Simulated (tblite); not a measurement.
C3H12Si4.
SMILES with atom numbers: `[CH3:1]/[CH:2]=[CH:3]/[SiH:4]1[SiH2:5][SiH2:6][SiH2:7]1` (hydrogens: H8, H9, H10 on C1; H11 on C2; H12 on C3; H13 on Si4; H14, H15 on Si5; H16, H17 on Si6; H18, H19 on Si7)

Cartesian coordinates in Å at the GFN2-xTB level; atoms count from 1:
```
atom  x, y, z in Å
C1     3.7280   -0.3197   -0.2293
C2     2.4604    0.1641    0.3925
C3     1.2387   -0.0928   -0.0566
Si4   -0.3653    0.5074    0.7104
Si5   -1.9402   -1.2293    1.0394
Si6   -3.3361   -0.2617   -0.5904
Si7   -1.8197    1.5178   -0.8620
H8     4.3549    0.5262   -0.5128
H9     3.5268   -0.9211   -1.1135
H10    4.2925   -0.9200    0.4847
H11    2.5876    0.7727    1.2797
H12    1.1461   -0.7055   -0.9474
H13    0.0364    1.3016    1.8874
H14   -1.4868   -2.6046    0.7881
H15   -2.5190   -1.3234    2.3866
H16   -3.5867   -1.0798   -1.7851
H17   -4.6938    0.0962   -0.1589
H18   -1.2993    1.7349   -2.2194
H19   -2.3344    2.8460   -0.5009
```

Calculated harmonic vibrations of the isolated species, GFN2-xTB (tblite), most abundant isotopes, no scaling. Errors from tens to a few hundred cm⁻¹ against measured bands are possible. Modes of hydrogen on silicon can be 10 to 20 % off. One conformer, not necessarily the lowest.

How many normal modes are there?

19 atoms, non-linear: 3N − 6 = 51.

What is the point group of the computed structure, and how do the modes divide by symmetry?

Cs. The vibrations span 31 a′ + 20 a″.

How many distinct wavenumbers does the calculation give?

51: Cs has no degenerate species.

How many fundamentals are allowed in the infrared by symmetry?

51 of 51: in Cs every mode is allowed. All fundamentals are allowed in the Raman spectrum.

How far is the lowest real mode excited at 77 K, as a harmonic oscillator?

θ = hcν̃/k = 51 K for 35.1 cm⁻¹, so N1/N0 = 0.52 and ⟨v⟩ = 1/(exp(θ/T) − 1) = 1.1.

Timing: the GFN2-xTB harmonic vibrations run behind this (19 atoms in its input) took 1.1 s of wall time on one thread of Arm Neoverse V1, with a peak memory of 0.17 GiB. The host was shared with other jobs, which can slow a run.
